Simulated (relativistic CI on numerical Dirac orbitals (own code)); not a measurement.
**What each ingredient does to the levels of Fl¹⁰⁰⁺**

Base calculation: Dirac-Coulomb-Breit CI, KLI orbitals optimised for each configuration, model QED (radiative potential, 1s self-energy scaled to tabulated hydrogen-like ionisation energies up to Z = 110 and extrapolated), unscaled Slater integrals.

Configurations in the expansion (outside the closed core [Ne]): 3s²3p², 3s²3p3d, 3s3p³, 3s²3d², 3p⁴, 3s3p²3d, 3p²3d², 3s3p3d², 3p³3d, 3s²3d4s, 3s²3p4s, 3s²3d4p, 3s²3p4p, 3s3p3d4s, 3s²3p4d, 3p³4s. Levels of other configurations are missing.

Variants: (1) only the first 3 configurations. Shifts of the energy above 3s²3p² ³P0, in eV, for the lowest level and the first level of each name with at least 55 % of one term (blank where a level changes its place among those of its configuration and J or its character, or is not in the variant):

```csv
Level,Base,Δ(1)
3s²3p² ³P0,0.00,0.00
3s²3p² ³P1,3311.33,-0.16
3s²3p² ¹D2,3324.09,+0.50
3s²3p3d ³F°2,3689.01,-1.05
3s²3p² ³P2,6655.83,+5.19
3s²3p² ¹S0,6691.47,+7.25
3s3p³ ³D°3,6969.14,-0.43
3s3p³ ³P°0,6981.91,+2.25
3s²3p3d ³P°0,7096.22,+1.41
3s3p²3d ⁵D0,7302.36,
3s²3p3d ³F°4,7621.02,+2.50
3s²3p3d ³D°3,7671.69,+3.63
3s²3p3d ¹P°1,7692.94,+3.23
3s3p²3d ³G5,7930.73,
```

At this charge energies of transitions that change n are usually good to better than 1 %, and those within a shell (Δn = 0) to a few per cent.

Ionisation energy from the two ground configurations alone: base 20339.8 eV.

LS names give the leading component of a level, which can be under half, so a name can repeat, a term be missing and a line seem to break the LS rules.

Of two timed runs behind this, the shorter took 0.16 s of wall time and the longer 0.99 s, on one thread (processor not recorded).
